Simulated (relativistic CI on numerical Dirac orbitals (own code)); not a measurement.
**Rf⁵⁸⁺: computed level list**

Computed by Dirac-Coulomb-Breit CI, separate exchange-only KLI orbitals for each configuration, model QED (radiative potential, 1s self-energy scaled to tabulated hydrogen-like ionisation energies), unscaled Slater integrals (own radial code, finite nucleus).

Configurations in the expansion (outside the closed core [Ar] 3d10): 4s2 4p6 4d10, 4s2 4p6 4d9 4f, 4s2 4p5 4d10 4f, 4s 4p6 4d10 4f, 4s2 4p6 4d9 5s, 4s2 4p6 4d9 5p, 4s2 4p6 4d9 5d, 4s2 4p5 4d10 5s, 4s2 4p6 4d9 5f, 4s2 4p5 4d10 5p, 4s2 4p6 4d9 5g, 4s2 4p6 4d9 6s, 4s2 4p5 4d10 5d, 4s 4p6 4d10 5s, 4s2 4p6 4d9 6p, 4s2 4p5 4d10 5f, 4s2 4p6 4d9 6d, 4p6 4d10 4f2, 4p6 4d9 4f3, 4p5 4d10 4f3, 4p6 4d9 4f2 5s, 4p6 4d9 4f2 5p, 4p6 4d9 4f2 5d. Double excitations out of closed p, d and f shells are left out; levels of such configurations are missing from the list, as are those of other unlisted configurations, and high levels can miss mixing partners. These lack a partner that the ground configuration has and come out too high: 4s2 4p5 4d10 5s, 4s2 4p6 4d9 5f, 4s2 4p5 4d10 5p, 4s2 4p6 4d9 5g, 4s2 4p6 4d9 6s.

| No. | Configuration | Term | J | E (10³ cm⁻¹) | % | Landé g |
| --- | --- | --- | --- | --- | --- | --- |
| 1 | 4s2 4p6 4d10 | 1S | 0 | 0.0 | 100 |  |
| 2 | 4s2 4p6 4d9 4f | 3P° | 0 | 2720.4 | 100 |  |
| 3 | 4s2 4p6 4d9 4f | 3P° | 1 | 2769.0 | 69 | 1.178 |
| 4 | 4s2 4p6 4d9 4f | 3H° | 5 | 2812.3 | 54 | 1.017 |
| 5 | 4s2 4p6 4d9 4f | 3D° | 2 | 2826.1 | 53 | 1.061 |
| 6 | 4s2 4p6 4d9 4f | 3F° | 3 | 2862.2 | 55 | 1.045 |
| 7 | 4s2 4p6 4d9 4f | 3G° | 4 | 2869.5 | 50 | 1.018 |
| 8 | 4s2 4p6 4d9 4f | 3H° | 6 | 3039.6 | 100 | 1.157 |
| 9 | 4s2 4p6 4d9 4f | 1D° | 2 | 3054.6 | 51 | 1.118 |
| 10 | 4s2 4p6 4d9 4f | 3F° | 4 | 3108.2 | 66 | 1.151 |
| 11 | 4s2 4p6 4d9 4f | 3G° | 5 | 3131.1 | 82 | 1.154 |
| 12 | 4s2 4p6 4d9 4f | 3D° | 3 | 3140.3 | 47 | 1.129 |
| 13 | 4s2 4p6 4d9 4f | 3D° | 1 | 3260.6 | 56 | 0.846 |
| 14 | 4s2 4p6 4d9 4f | 3H° | 4 | 3624.7 | 82 | 0.827 |
| 15 | 4s2 4p6 4d9 4f | 3F° | 2 | 3655.0 | 51 | 0.863 |
| 16 | 4s2 4p6 4d9 4f | 3G° | 3 | 3723.0 | 69 | 0.825 |
| 17 | 4s2 4p6 4d9 4f | 3P° | 2 | 3856.3 | 45 | 1.256 |
| 18 | 4s2 4p6 4d9 4f | 3H° | 5 | 3897.8 | 45 | 1.033 |
| 19 | 4s2 4p6 4d9 4f | 3F° | 3 | 3937.6 | 41 | 1.130 |
| 20 | 4s2 4p6 4d9 4f | 3G° | 4 | 3951.4 | 47 | 1.065 |
| 21 | 4s2 4p6 4d9 4f | 1P° | 1 | 4055.2 | 83 | 0.950 |
| 22 | 4s2 4p5 4d10 4f | 3D | 1 | 6189.2 | 100 | 0.491 |
| 23 | 4s2 4p5 4d10 4f | 3G | 4 | 6252.1 | 55 | 1.027 |
| 24 | 4s2 4p5 4d10 4f | 3D | 2 | 6260.3 | 57 | 0.947 |
| 25 | 4s2 4p5 4d10 4f | 3F | 3 | 6294.8 | 51 | 0.991 |
| 26 | 4s2 4p5 4d10 4f | 3G | 5 | 6476.6 | 100 | 1.191 |
| 27 | 4s2 4p5 4d10 4f | 1F | 3 | 6519.7 | 45 | 1.130 |
| 28 | 4s2 4p5 4d10 4f | 3F | 4 | 6563.7 | 71 | 1.169 |
| 29 | 4s2 4p5 4d10 4f | 1D | 2 | 6577.2 | 63 | 0.981 |
| 30 | 4s2 4p6 4d9 5s | 3D | 3 | 8480.3 | 100 | 1.324 |
| 31 | 4s2 4p6 4d9 5s | 1D | 2 | 8496.2 | 58 | 1.059 |
| 32 | 4s2 4p6 4d9 5p | 3P° | 2 | 9266.7 | 50 | 1.287 |
| 33 | 4s2 4p6 4d9 5p | 3F° | 3 | 9276.9 | 45 | 1.100 |
| 34 | 4s2 4p6 4d9 5s | 3D | 1 | 9312.2 | 100 | 0.487 |
| 35 | 4s2 4p6 4d9 5s | 3D | 2 | 9322.8 | 58 | 1.087 |
| 36 | 4s2 4p6 4d9 5p | 3F° | 2 | 10100.4 | 76 | 0.753 |
| 37 | 4s2 4p6 4d9 5p | 3D° | 1 | 10127.7 | 49 | 0.831 |
| 38 | 4s2 4p5 4d10 4f | 3G | 3 | 10720.9 | 73 | 0.816 |
| 39 | 4s2 4p5 4d10 4f | 3F | 2 | 10805.5 | 44 | 0.878 |
| 40 | 4s2 4p5 4d10 4f | 3D | 3 | 10977.1 | 53 | 1.191 |
| 41 | 4s2 4p5 4d10 4f | 3G | 4 | 11001.1 | 41 | 1.074 |
| 42 | 4s2 4p6 4d9 5p | 3F° | 4 | 11121.1 | 100 | 1.242 |
| 43 | 4s2 4p6 4d9 5p | 1D° | 2 | 11130.6 | 47 | 1.200 |
| 44 | 4s2 4p6 4d9 5p | 1P° | 1 | 11133.4 | 59 | 1.110 |
| 45 | 4s2 4p6 4d9 5p | 3D° | 3 | 11161.6 | 71 | 1.231 |
| 46 | 4s2 4p5 4d10 5s | 3P° | 2 | 11901.5 | 86 | 1.420 |
| 47 | 4s2 4p5 4d10 5s | 1P° | 1 | 11918.8 | 43 | 1.084 |
| 48 | 4s2 4p6 4d9 5p | 3P° | 0 | 11927.7 | 100 |  |
| 49 | 4s2 4p6 4d9 5p | 3F° | 3 | 11965.0 | 53 | 1.059 |
| 50 | 4s2 4p6 4d9 5p | 3P° | 1 | 11985.7 | 38 | 1.097 |
| 51 | 4s2 4p6 4d9 5p | 3D° | 2 | 12000.8 | 47 | 1.125 |
| 52 | 4s2 4p6 4d9 5d | 3P | 1 | 12238.9 | 44 | 1.563 |
| 53 | 4s2 4p6 4d9 5d | 3D | 2 | 12298.1 | 49 | 1.175 |
| 54 | 4s2 4p6 4d9 5d | 3G | 4 | 12298.7 | 51 | 1.038 |
| 55 | 4s2 4p6 4d9 5d | 3F | 3 | 12327.2 | 49 | 1.079 |
| 56 | 4s 4p6 4d10 4f | 3F° | 2 | 12430.0 | 100 | 0.658 |
| 57 | 4s 4p6 4d10 4f | 3F° | 3 | 12456.9 | 71 | 1.048 |
| 58 | 4s2 4p6 4d9 5d | 1P | 1 | 12627.5 | 55 | 1.143 |
| 59 | 4s2 4p6 4d9 5d | 3G | 5 | 12643.7 | 100 | 1.193 |
| 60 | 4s2 4p6 4d9 5d | 3D | 3 | 12671.3 | 61 | 1.189 |
| 61 | 4s2 4p6 4d9 5d | 1D | 2 | 12674.7 | 47 | 1.188 |
| 62 | 4s 4p6 4d10 4f | 3F° | 4 | 12683.6 | 100 | 1.240 |
| 63 | 4s2 4p6 4d9 5d | 3F | 4 | 12685.4 | 81 | 1.194 |
| 64 | 4s2 4p5 4d10 5p | 3D | 2 | 12716.5 | 48 | 1.146 |
| 65 | 4s2 4p5 4d10 5p | 3P | 1 | 12724.4 | 45 | 1.502 |
| 66 | 4s 4p6 4d10 4f | 1F° | 3 | 12735.8 | 71 | 1.016 |
| 67 | 4s2 4p6 4d9 5d | 3P | 0 | 12802.2 | 75 |  |
| 68 | 4s2 4p6 4d9 5d | 3G | 3 | 13128.8 | 82 | 0.790 |
| 69 | 4s2 4p6 4d9 5d | 3D | 1 | 13128.9 | 53 | 0.811 |
| 70 | 4s2 4p6 4d9 5d | 3F | 2 | 13169.4 | 65 | 0.797 |

Energies count from the lowest computed level; ° marks odd parity.

The mean weight of the leading LS term, summed over parents, in these 70 levels is 65 %, and that of the leading jj configuration (from the same eigenvectors) 97 %, so jj coupling describes them better and the LS labels are nominal.

At this charge energies of transitions that change n are usually good to better than 1 %, and those within a shell (Δn = 0) to a few per cent.

LS names give the leading component of a level, which can be under half, so a name can repeat, a term be missing and a line seem to break the LS rules.

The calculation behind this took 3.2 s of wall time on one thread of Arm Neoverse V2. The host was shared with other jobs.
